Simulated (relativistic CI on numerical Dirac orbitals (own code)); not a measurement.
# One change at a time: Sg101+

Base calculation: Dirac-Coulomb-Breit CI, separate exchange-only KLI orbitals for each configuration, model QED, unscaled Slater integrals.

Configurations in the expansion (outside the closed core 1s2): 2s2.2p, 2s.2p2, 2p3, 2s2.3s, 2s2.3p, 2s2.3d, 2p2.3s, 2p2.3p, 2s.2p.3s, 2p2.3d, 2s.2p.3p, 2s2.4s, 2s.2p.3d, 2s2.4p, 2s2.4d, 2s2.4f. Levels of other configurations are missing.

The lowest level and the first level of each name with at least 55 % of one term (blank where a level has no safe partner in the second run):

```
           Level  Base (eV)  Shift (eV)
  2s2.2p 2P°_1/2        0.0         0.0
  2s2.2p 2P°_3/2     8449.0         0.0
   2s.2p2 4P_3/2     8802.0        -0.2
   2s.2p2 2D_5/2     8840.6        -0.2
   2s.2p2 2D_3/2     8978.3        -0.2
   2s.2p2 2P_1/2     8982.6        -0.2
   2s.2p2 4P_5/2    17277.9        -0.2
   2s.2p2 2S_1/2    17466.8        -0.2
   2s.2p2 2P_3/2    17468.7        -0.2
     2p3 4S°_3/2    17855.3        -0.4
     2p3 2D°_5/2    17870.0        -0.4
     2p3 2P°_1/2    17977.5        -0.4
   2s2.3s 2S_1/2    26372.7        +1.3
  2s2.3p 2P°_1/2    26528.4        +1.3
2s.2p.3s 4P°_1/2    26706.8        +1.1
2s.2p.3s 4P°_3/2    26738.9        +1.1
2s.2p.3s 2P°_1/2    26810.3        +1.1
 2s.2p.3p 4D_1/2    26833.4        +1.1
  2s2.3p 2P°_3/2    29027.3        +1.3
   2s2.3d 2D_3/2    29106.9        +1.3
2s.2p.3d 4F°_3/2    29426.1        +1.1
   2s2.3d 2D_5/2    29655.0        +1.3
```

At this charge energies of transitions that change n are usually good to better than 1 %, and those within a shell (Δn = 0) to a few per cent.

One thing was changed in a second run, which moved the levels as shown. Which?
A. P86 correlation estimate
B. configuration mixing switched off
C. non-relativistic limit
D. Breit term removed
E. QED terms removed

A. P86 correlation estimate. A correlation estimate moves all levels of a configuration together before mixing; mixed levels move by a weighted share.

LS names give the leading component of a level, which can be under half, so a name can repeat, a term be missing and a line seem to break the LS rules.

Cost: two timed runs behind this took 1 s of wall time each, on one thread (processor not recorded).
